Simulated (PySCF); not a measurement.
## Computed structure and properties of [Tl(NCS)2]+

System: [Tl(NCS)2]+ (singlet); start: template (C2v). Method: PySCF 2.14.0, RKS PBE0, Tl def2-SVP with ECP60, N def2-SVP, C def2-SVP, S def2-SVP; non-relativistic Hamiltonian with scalar-relativistic core potentials where named; density fitting; no spin-orbit coupling.

Input of the relaxation:

```python
mol = gto.M(atom='''
Tl    -0.00000     0.00000    -0.57857
N      1.94390    -0.00000     0.29143
C      3.03010    -0.00000     0.77753
S      4.49970    -0.00000     1.43513
N     -1.94390     0.00000     0.29143
C     -3.03010     0.00000     0.77753
S     -4.49970     0.00000     1.43513''',
    basis={'Tl': 'def2-SVP', 'N': 'def2-SVP', 'C': 'def2-SVP', 'S': 'def2-SVP'},
    ecp={'Tl': 'def2-SVP'},
    charge=1, spin=0)
mf = dft.RKS(mol, xc='PBE0')
mf.grids.atom_grid = (50, 194)
mf = mf.density_fit()  # fitting sets: Tl def2-universal-JKFIT, N def2-universal-JKFIT, C def2-universal-JKFIT, S def2-universal-JKFIT
mf.conv_tol = 1e-08; mf.max_cycle = 55
mf.kernel(dm0)  # dm0: converged density of the start geometry
# quasi-Newton relaxation in Cartesian coordinates to a largest gradient under 0.00045 Eh/bohr, steps kept in the point group
```

Run from Python with OMP_NUM_THREADS=2; the lines above give its settings. Where DIIS fails, smearing, a level shift and second-order steps follow.
It took 120 s on 2 threads of Arm Neoverse V2 (shared host), from the converged density of the start.

Course of the relaxation:

```tsv
step	energy above end (eV)	largest force component within the symmetry (eV/Å)
0	1.4895	2.096
1	1.0811	1.284
2	0.7560	2.162
3	0.6231	0.940
4	0.5215	1.475
5	0.4647	1.206
6	0.4300	0.405
7	0.4051	0.520
21	0.0050	0.186
22	0.0017	0.145
23	0.0004	0.062
24	0.0001	0.059
25	0.0001	0.052
26	0.0000	0.016
```
(The steps between are left out.)

Relaxed geometry (C2v):

```xyz
7

Tl    0.0000    0.0000    1.0619
N     2.0189    0.0000    1.4166
C     2.9223    0.0000    0.5804
S     4.1892    0.0000   -0.3131
N    -2.0189    0.0000    1.4166
C    -2.9223    0.0000    0.5804
S    -4.1892    0.0000   -0.3131
```

```tsv
contact	Å
Tl1–N2 (NCS)	2.050
Tl1–N5 (NCS)	2.050
```

On the finer grid (75, 302):

```json
{
 "HOMO": "-12.08 eV",
 "LUMO": "-9.11 eV",
 "Dipole about the centre of mass": "2.26 D",
 "Set of Mulliken populations of Tl1 outside the core potential": "s 3.34, p 6.62, d 10.05",
 "D3(BJ) dispersion energy (not in the energies)": "-0.205 eV"
}
```

```tsv
atom	Mulliken (e)	Löwdin (e)	spin (e)
Tl1	0.98	0.85	0.00
N2	-0.31	-0.17	0.00
C3	0.18	-0.09	0.00
S4	0.14	0.33	0.00
N5	-0.31	-0.17	0.00
C6	0.18	-0.09	0.00
S7	0.14	0.33	0.00
```

On the grid (50, 194), as all that follows. Harmonic modes: a minimum within the noise of the softest modes; lowest 14 cm⁻¹ (negative: unstable), highest 1928 cm⁻¹, zero-point energy 0.552 eV.

Taking off one NCS (charge -1, singlet; the rest: singlet) in vacuum, both parts rigid, costs 13.88 eV; the small basis without counterpoise inflates it. Most of it is the attraction of opposite charges; other ways to part are cheaper, and one spin state was tried for the rest.

Rigid scan of NCS along the line from its metal:

distance to N2 (Å), energy (eV) and a bar:
```
     1.75      1.144 ###################
     1.85      0.415 #######
     1.95      0.085 #
     2.05      0.000 
     2.15      0.058 #
     2.25      0.191 ###
     2.45      0.537 #########
     2.75      1.024 #################
     3.15      1.484 ########################
     3.65      1.818 ##############################
```

One start shape was tried, so this needn't be the lowest isomer.
